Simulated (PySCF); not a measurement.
Two species compared at the same levels of theory.

First species: C5H12N2.
Atom-mapped SMILES: `[CH3:1][N:2]([NH2:3])[CH:4]1[CH2:5][CH2:6][CH2:7]1` (hydrogens: H8, H9, H10 on C1; H11, H12 on N3; H13 on C4; H14, H15 on C5; H16, H17 on C6; H18, H19 on C7)

Geometry (GFN2-xTB, Å), atoms numbered from 1 in this order:
```xyz
19
C5H12N2 angstrom
C     -1.9429   -1.0865   -0.0055
N     -1.1400    0.0776   -0.3193
N     -1.8856    1.2434   -0.0064
C      0.1492    0.0439    0.3441
C      1.1484    1.1243   -0.1100
C      2.2231    0.0379   -0.2562
C      1.1279   -1.0332   -0.1529
H     -2.1330   -1.1867    1.0744
H     -1.4291   -1.9769   -0.3592
H     -2.8937   -0.9858   -0.5230
H     -1.4510    2.0345   -0.4703
H     -1.8886    1.4277    1.0037
H      0.0350    0.0249    1.4450
H      1.3572    1.9260    0.5964
H      0.8602    1.5491   -1.0695
H      2.7941    0.0510   -1.1816
H      2.9122    0.0153    0.5857
H      1.3175   -1.8636    0.5234
H      0.8294   -1.4136   -1.1265
```

Second species: acetone dimethylhydrazone, C₅H₁₂N₂.
Bonds: C1–C2, C2–C3, C2–N4 (double), N4–N5, N5–C6, N5–C7. Hydrogens: H8, H9, H10 on C1; H11, H12, H13 on C3; H14, H15, H16 on C6; H17, H18, H19 on C7.

Levels: wB97X-D/def2-SVPD for dipole moment, HOMO energy, LUMO energy, HOMO–LUMO gap, static isotropic polarisability and electronic spatial extent ⟨r²⟩ about the centre of nuclear charge; TDDFT wB97X-D/def2-SVPD for lowest singlet excitation; TDA wB97X-D/def2-SVPD for lowest triplet excitation (Tamm–Dancoff); GFN2-xTB for rotational constant A and rotational constant C. Geometries: GFN2-xTB. Each structure is a single optimised conformer of the isolated species, non-relativistic unless stated. Electronic properties by PySCF.

The conformers computed, where there is a choice (atom-mapped SMILES and torsion angles):
- `[CH3:1][N:2]([NH2:3])[CH:4]1[CH2:5][CH2:6][CH2:7]1`: C1–N2–C4–C5 171°, H–N3–N2–C1 -163°, H–N3–N2–C1 78°
- `[CH3:1][C:2]([CH3:3])=[N:4][N:5]([CH3:6])[CH3:7]`: C2–N4–N5–C6 -21°

**Question.** Which of the two has the higher static isotropic polarisability, and by how much?

**Answer.** The second: 82.8 au against 76.3 au, a difference of 6.5 au.

**Question.** Which has the higher rotational constant C?

**Answer.** The first: 1.516 GHz against 1.318 GHz, a difference of 0.198 GHz.

**Question.** Which of the two has the higher LUMO energy, and by how much?

**Answer.** The first: 2.44 eV against 2.23 eV, a difference of 0.21 eV.

**Question.** Which of the two has the higher HOMO–LUMO gap, and by how much?

**Answer.** The first: 10.67 eV against 9.63 eV, a difference of 1.04 eV.

**Question.** Which of the two has the higher HOMO energy, and by how much?

**Answer.** The second: -7.40 eV against -8.23 eV, a difference of 0.83 eV.

**Question.** Which of the two has the higher dipole moment, and by how much?

**Answer.** The second: 1.72 D against 1.64 D, a difference of 0.08 D.

**Question.** Which has the higher S1 energy?

**Answer.** The first: 6.44 eV against 5.61 eV, a difference of 0.83 eV.

**Question.** Which has the higher ⟨r²⟩?

**Answer.** The second: 966 bohr² against 855 bohr², a difference of 111 bohr².

On the first: S1 lies 4.23 eV below the HOMO–LUMO gap; its leading configuration is HOMO→LUMO, weight 0.73. In wavenumbers S1 is 51900 cm⁻¹ (1 eV = 8065.54 cm⁻¹).

On the second: The vertical singlet–triplet gap S1 − T1 is 1.66 eV (TDDFT singlet less Tamm–Dancoff triplet; S1: HOMO→LUMO, weight 0.89; T1: HOMO→LUMO+1, weight 0.60).

Time and hardware: of two timed runs behind this (TDDFT wB97X-D/def2-SVPD; inputs of 19 atoms), the shorter needed 55 s of wall time and the longer 57 s, on one thread of Arm Neoverse V2 (where recorded). Some hosts were shared, so the times are rough.
